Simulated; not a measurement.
AlGeH4NO, SMILES `[NH2][Al]1[O][GeH2]1`. Total charge 0; spin multiplicity 1.

Cartesian coordinates in Å:
```
N 2.078 -0.011 0.701
Al 0.410 0.024 0.164
O -1.027 0.867 0.521
Ge -1.664 -0.262 -0.835
H 2.460 0.577 1.425
H 2.786 -0.622 0.328
H -2.814 -1.145 -0.300
H -2.229 0.573 -2.005
```

**Question.** What are the harmonic wavenumbers in cm⁻¹ at PBE0-D4/def2-TZVP (finite differences of forces, unscaled)? (An estimate is asked.)

**Answer.** Computed: 144, 149, 274, 339, 350, 391, 503, 587, 640, 658, 784, 886, 962, 1557, 2103, 2109, 3608, 3702.

**Question.** Is this a minimum?

**Answer.** Yes, all 18 modes are real.

**Question.** Give the ideal-gas thermochemistry at 298.15 K and 1 bar (rigid rotor, harmonic oscillator; point group Cs, symmetry number 1).

**Answer.** Zero-point energy 118.1 kJ/mol; H(298) − E = 137.6 kJ/mol; entropy 333.8 J/(mol·K), of which translation 169.9, rotation 110.5, vibration 53.3; G(298) − E = 38.1 kJ/mol.

**Question.** And at 400, 500, 600, 800 and 1000 K?

**Answer.** 
```csv
T (K),H − E (kJ/mol),S (J/mol/K),G − E (kJ/mol)
400,148.6,365.4,2.5
500,160.6,392.2,-35.5
600,173.5,415.7,-75.9
800,201.2,455.5,-163.1
1000,230.8,488.4,-257.6
```

**Question.** Rotational constants (cm⁻¹)?

**Answer.** 0.5039, 0.0589, 0.05379.

Wall times of runs on this molecule (8 atoms): PBE0-D4/def2-TZVP relaxation, 31 s; PBE0-D4/def2-TZVP vibrational analysis, 2.8 min. They ran on 2 threads of Arm Neoverse V1. The hosts were shared with other jobs. The program was a development build.
